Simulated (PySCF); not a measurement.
Lowest empty level (eV) of eight compounds of closed-shell metals: PBE beside CAM-B3LYP, computed with PySCF for isolated molecules in the bases named; differences from unrounded values. The eight are the first of their class met in an unordered collection, after screening for sound electronic states; none was chosen by its value. Each molecule has one DFT geometry for both levels.

```json
[
 {"molecule": "Al(Br)(Me)(OH) (CH₄AlBrO), SMILES [OH][Al]([Br])[CH3]", "basis": "def2-TZVP", "CAM-B3LYP": "0.43", "PBE": "[?]", "difference": "[?]"},
 {"molecule": "Ga(F)(Me)(OMe) (C₂H₆FGaO), SMILES C[O][Ga]([CH3])[F]", "basis": "def2-TZVP", "CAM-B3LYP": "0.46", "PBE": "[?]", "difference": "[?]"},
 {"molecule": "Ga(H)(OH)(OMe) (CH₅GaO₂), SMILES C[O][GaH][OH]", "basis": "def2-TZVP", "CAM-B3LYP": "0.25", "PBE": "-1.37", "difference": "-1.62"},
 {"molecule": "Be(Br)(Et) (C2H5BeBr), SMILES C[CH2][Be][Br]", "basis": "def2-TZVPD", "CAM-B3LYP": "0.25", "PBE": "-1.11", "difference": "-1.36"},
 {"molecule": "Ga(F)2(NHMe) (CH4F2GaN), SMILES C[NH][Ga]([F])[F]", "basis": "def2-TZVP", "CAM-B3LYP": "-0.31", "PBE": "[?]", "difference": "[?]"},
 {"molecule": "Al(H)(Me)(SMe) (C₂H₇AlS), SMILES [CH3][AlH][S]C", "basis": "def2-TZVP", "CAM-B3LYP": "0.06", "PBE": "-1.60", "difference": "-1.66"},
 {"molecule": "Al(GeH3)(H)(OMe) (CH₇AlGeO), SMILES C[O][AlH][GeH3]", "basis": "def2-TZVP", "CAM-B3LYP": "-0.42", "PBE": "-2.13", "difference": "-1.70"},
 {"molecule": "Al2(mu-Br)2(H)4 (Al2Br2H4), SMILES [AlH2][Br].[Br][AlH2] (of the two monomers; the molecule is their bridged dimer), neutral, multiplicity 1", "basis": "def2-TZVP", "CAM-B3LYP": "-0.10", "PBE": "-1.82", "difference": "-1.72"}
]
```

Complete the blanks. (An estimate is asked for; the answer gives what the named calculation found.)


- Ga(F)(Me)(OMe) (C₂H₆FGaO), SMILES C[O][Ga]([CH3])[F], PBE: -1.35
- Ga(F)(Me)(OMe) (C₂H₆FGaO), SMILES C[O][Ga]([CH3])[F], difference: -1.81
- Al(Br)(Me)(OH) (CH₄AlBrO), SMILES [OH][Al]([Br])[CH3], PBE: -1.23
- Al(Br)(Me)(OH) (CH₄AlBrO), SMILES [OH][Al]([Br])[CH3], difference: -1.67
- Ga(F)2(NHMe) (CH4F2GaN), SMILES C[NH][Ga]([F])[F], PBE: -2.22
- Ga(F)2(NHMe) (CH4F2GaN), SMILES C[NH][Ga]([F])[F], difference: -1.91

PBE lies below CAM-B3LYP in 8 and above it in 0 of the eight; the mean signed difference is -1.68 and the largest -1.91 eV.
